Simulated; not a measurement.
Reactions of H6O4Si2 (`O[SiH2]O[SiH](O)O`).

Program: an electronic-structure code. Geometries: PBE0-D4/def2-TZVP. ΔE: electronic, gas phase. CCSD(T)/CBS adds triple-zeta CCSD(T) − MP2 to the extrapolated MP2 energy (def2 sets, frozen cores). This one scheme is used for every species. For Ge outer-core shells are correlated without core-valence functions, which leaves a few kJ/mol of doubt a bond. Scalar relativity is left out up to krypton. One conformer a species, not always the lowest.

| reaction | CCSD/CBS(def2) (kJ/mol) |
| --- | --- |
| `O[SiH2]O[SiH](O)O` + `O[SiH](O)S` → `O[SiH2]S[SiH](O)O` + `O[SiH](O)O` | 54 |
| `O[SiH2]O[SiH](O)O` + `N[SiH](Cl)Cl` → `O[SiH](O)N[SiH](Cl)Cl` + `O[SiH2]O` | 60 |
| `O[SiH2]O[SiH](O)O` + `CCCO` → `O[SiH2]O[Si](O)(O)O` + propane | -209 |
| `O[SiH2]O[SiH](O)O` + `C/C=N/O` → `C[SiH](O)O[SiH](O)O` + `C=NO` | -36 |
| `O[SiH2]O[SiH](O)O` + `[SiH3]Cl` → `O[SiH2][SiH2]Cl` + `O[SiH](O)O` | 143 |
| `O[SiH2]O[SiH](O)O` + `S[SiH2]Cl` → `O[SiH2]S[SiH2]Cl` + `O[SiH](O)O` | 58 |
| `O[SiH2]O[SiH](O)O` + `F[Si](Cl)(Cl)[GeH3]` → `O[SiH](O)[GeH3]` + `O[SiH2]O[Si](F)(Cl)Cl` | 23 |
| `O[SiH2]O[SiH](O)O` + `F[SiH](F)[CH2][GeH3]` → `O[SiH](O)C[SiH](F)F` + `O[SiH2][O][GeH3]` | 82 |
| `O[SiH2]O[SiH](O)O` + `N[Si](O)(F)F` → `O[SiH2]N[Si](O)(F)F` + `O[SiH](O)O` | 59 |
| `O[SiH2]O[SiH](O)O` + `F[Si](F)(F)[GeH3]` → `O[SiH](O)[Si](F)(F)F` + `O[SiH2][O][GeH3]` | 140 |

Task: Give the CCSD(T)/CBS values in the same order. (Best estimate.)

Result: The calculation gave: 49, 58, -208, -36, 140, 55, 23, 80, 57, 139 kJ/mol.

Largest T1 diagnostic: 0.014, for `C=NO`.

Wall times of runs on species here (5 to 15 atoms): PBE0-D4/def2-TZVP relaxation (27 runs), 5.5 s to 4.3 min each on 2 to 4 threads, plus one NVIDIA H100 GPU for 11 of the runs; PBE0-D4/def2-TZVP vibrational analysis (16 runs), 13 s to 2.4 min each on 2 to 4 threads. They ran on various AMD EPYC, Arm Neoverse and Intel Xeon processors (where recorded). Some hosts and some GPUs were shared, so the times are rough. The program was a development build.
